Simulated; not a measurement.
Isolated molecules relaxed with PBE0-D4/def2-TZVP; ΔE leaves out vibrations. CBS: MP2 limit from def2 TZ/QZ plus the TZ coupled-cluster correction, frozen cores. Functionals use def2-TZVPP. B3LYP here is the variant with VWN-RPA as its local correlation; programs differ in this. Elements past krypton have def2 core potentials. For Sb outer-core shells are correlated without core-valence functions, which leaves a few kJ/mol of doubt a bond. Each species was taken in one conformer, which may not be the lowest.

`CS[SiH](O)F` + `C[CH2][SbH][SH]` → `CS[SiH](F)S` + `C[CH2][SbH][OH]`  (redistribution)

```csv
level,ΔE (kcal/mol),difference from CCSD(T)/CBS
PBE-D4,20.8,-2.3
r2SCAN-D4,22.7,-0.4
PBE0-D4,22.7,-0.4
ωB97X-V,22.0,-1.1
B2PLYP,23.4,0.3
PBE,21.1,-2.0
r2SCAN,22.7,-0.4
PBE0,22.9,-0.2
B3LYP,23.5,0.4
MP2/def2-TZVPP,23.8,0.7
SCS-MP2/def2-TZVPP,23.5,0.4
CCSD(T)/def2-TZVPP,23.4,0.3
HF/def2-QZVPP,26.7,3.6
SCS-MP2/def2-QZVPP,23.3,0.2
MP2/CBS(def2),23.5,0.4
CCSD/CBS(def2),23.7,0.6
CCSD(T)/CBS,23.1,0
```

Largest T1 diagnostic among the species: 0.013.

From PBE to PBE0 (25 % exact exchange), in def2-TZVPP and without D4, ΔE moves by +1.8 kcal/mol. In def2-TZVPP, CCSD(T) changes the Hartree–Fock value by −3.5 kcal/mol (the triples alone add −0.6 kcal/mol) and MP2 changes it by −3.1 kcal/mol.

CCSD(T)/CBS has its own doubt, a few kJ/mol and more with outer-core shells, so smaller differences from it don't rank the levels.

Wall-clock times of runs on species here (10 to 11 atoms): PBE-D4/def2-TZVPP single point (4 runs), 2.3 to 2.9 s each; r2SCAN-D4/def2-TZVPP single point (4 runs), 4.5 to 6.5 s each; PBE0-D4/def2-TZVP relaxation (4 runs), 30 to 59 s each; CCSD(T)/def2-TZVPP single point (4 runs), 2.3 to 3.8 min each. They ran on 4 threads of Arm Neoverse V1 or Arm Neoverse V2. The hosts were shared with other jobs. The program was a development build.
